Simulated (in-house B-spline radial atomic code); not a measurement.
The outermost shell (largest non-relativistic mean radius) with and without relativity; Dirac values are averaged over j. Computed with a B-spline radial code for spherical atoms: non-relativistic Hartree-Fock and Dirac-Hartree-Fock, averages of the configuration (point nuclei without relativity, finite nuclei with it).

```csv
ion,configuration,outermost shell,radius non-relativistic (bohr),radius Dirac (bohr),radius change (%),level non-relativistic (eV),level Dirac (eV),spin-orbit splitting (eV)
Cl,[Ne] 3s2 3p5,3p,1.842,1.8415,-0.030546,-13.780,-13.763,0.14123
Mn,[Ar] 3d5 4s2,4s,3.3494,3.3153,-1.017,-6.840,-6.9231,-
In,[Kr] 4d10 5s2 5p1,5p,3.7779,3.7607,-0.45707,-5.368,-5.3015,0.26388
Gd,[Xe] 4f7 5d1 6s2,?,?,?,?,?,?,?
Rn,[Xe] 4f14 5d10 6s2 6p6,?,?,?,?,?,?,?
Fr,[Rn] 7s1,7s,6.6297,5.9221,-10.674,-3.209,-3.6112,-
Cm,[Rn] 5f7 6d1 7s2,7s,4.8621,4.0816,-16.053,-4.712,-5.8968,-
```

Task: Fill in the row of Gd.

Result: outermost shell: 6s; radius non-relativistic (bohr): 4.554; radius Dirac (bohr): 4.276; radius change (%): -6.1046; level non-relativistic (eV): -5.033; level Dirac (eV): -5.4374.

Task: Fill in the row of Rn.

Result: outermost shell: 6p; radius non-relativistic (bohr): 2.5434; radius Dirac (bohr): 2.4688; radius change (%): -2.934; level non-relativistic (eV): -11.647; level Dirac (eV): -11.868; spin-orbit splitting (eV): 4.2546.

Task: Which member changes most?

Result: Curium (Cm): its 7s shell contracts by 16.1 %.

Time and hardware: 14 timed runs behind this took 0.07 to 2.5 s of wall time each (median 0.57 s), on one thread (processor not recorded).
